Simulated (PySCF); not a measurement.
Predicted microwave data (PBE0/def2-SVPD in PySCF (dipole) on a GFN2-xTB geometry, gas phase) for one isomer of C4H6F2O:

| Item | Value |
| --- | --- |
| Rotational constants | A = 6482, B = 1265, C = 1146 MHz |
| Dipole components | \|μa\| = 2.50 D, \|μb\| = 1.17 D, \|μc\| = 1.74 D |
| Inertial defect | -36.74 u·Å² |
| κ | -0.96 |

Task: Which structure is it? (One computed conformer of each.)
A. `[CH3:1][CH2:2][C@@H:3]([F:4])[C:5](=[O:6])[F:7]` with C1–C2–C3–F4 -63°, C2–C3–C5–O6 -114°
B. `[CH3:1][O:2]/[CH:3]=[CH:4]/[CH:5]([F:6])[F:7]` with C1–O2–C3–C4 -2°, C3–C4–C5–F6 21°
C. `[CH3:1][O:2]/[C:3]([F:4])=[C:5](\[CH3:6])[F:7]` with C1–O2–C3–F4 -12°

Result: B. It is CO/C=C/C(F)F, a near-prolate asymmetric top, point group C1. The candidates at the same level (rigid rotor, commonest isotopes):

| SMILES | A (MHz) | B (MHz) | C (MHz) | μa (D) | μb (D) | μc (D) | Δ (u·Å²) | point group | rotor |
| --- | --- | --- | --- | --- | --- | --- | --- | --- | --- |
| CC[C@@H](F)C(=O)F | 3323 | 2211 | 1821 | 2.07 | 1.55 | 1.84 | -103.18 | C1 | asymmetric top |
| CO/C=C/C(F)F | 6482 | 1265 | 1146 | 2.50 | 1.17 | 1.74 | -36.74 | C1 | near-prolate asymmetric top |
| CO/C(F)=C(\C)F | 4670 | 1884 | 1369 | 1.94 | 1.72 | 0.20 | -7.12 | near Cs | asymmetric top |

`CC[C@@H](F)C(=O)F` has B 75 % too high; `CO/C(F)=C(\C)F` has B 49 % too high. No structure here is proved a minimum.

Cost: 3 timed runs behind this (TDDFT PBE0/def2-SVPD; inputs of 13 atoms) took 19 to 49 s of wall time each, on one thread of Arm Neoverse V2 or Intel Xeon Platinum 8488C (where recorded). Some hosts were shared, so the times are rough.
